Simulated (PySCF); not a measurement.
Geometries of 2 isomers of C4H5ClGe, from PBE0-D3(BJ)/def2-SVP geometry optimisation, gas phase in PySCF. One conformer each, no zero-point energy, no frequencies.

Task: Which isomer lies lower at this level?
A.
```xyz
11
angstrom
Cl    -2.149   -2.121   -0.794
Ge    -0.924   -0.894    0.502
C     -0.961    0.985    0.023
C      0.296    1.312   -0.330
C      1.331    0.246   -0.311
C      0.962   -0.994    0.061
H     -1.330   -1.257    1.937
H     -1.790    1.693    0.034
H      0.585    2.325   -0.630
H      2.357    0.499   -0.602
H      1.645   -1.844    0.097
```
B.
```xyz
11
angstrom
Cl    -5.073   -3.768   -2.083
C     -3.566   -3.079   -1.632
C     -2.456   -3.792   -1.357
C     -1.255   -3.019   -0.989
C     -1.330   -1.672   -0.949
Ge    -3.143   -1.177   -1.429
H     -2.426   -4.885   -1.399
H     -0.333   -3.565   -0.756
H     -0.481   -1.040   -0.684
H     -3.957   -0.501   -0.316
H     -3.289   -0.392   -2.742
```

Result: A. That is `C1=[CH][GeH]([CH]=C1)[Cl]`, 31.0 kcal/mol below the other.

```json
{"SMILES": "[Cl][GeH]1[CH]=CC=[CH]1", "atoms numbered as above": "[Cl:1][GeH:2]1[CH:3]=[CH:4][CH:5]=[CH:6]1", "E (Eh)": "-2691.52834", "relative (kcal/mol)": "0.0", "relative (kJ/mol)": "0.0", "dipole (D)": "2.36"}
{"SMILES": "Cl[C]1=CC=[CH][GeH2]1", "atoms numbered as above": "[Cl:1][C:2]1=[CH:3][CH:4]=[CH:5][GeH2:6]1", "E (Eh)": "-2691.47892", "relative (kcal/mol)": "31.0", "relative (kJ/mol)": "129.8", "dipole (D)": "1.41"}
```

Time and hardware: of two timed runs behind this (PBE0-D3(BJ)/def2-SVP geometry optimisation; inputs of 11 atoms), the shorter took 63 s of wall time and the longer 2.9 min, on one thread of Arm Neoverse N1 or Arm Neoverse V1. The hosts were shared with other jobs.
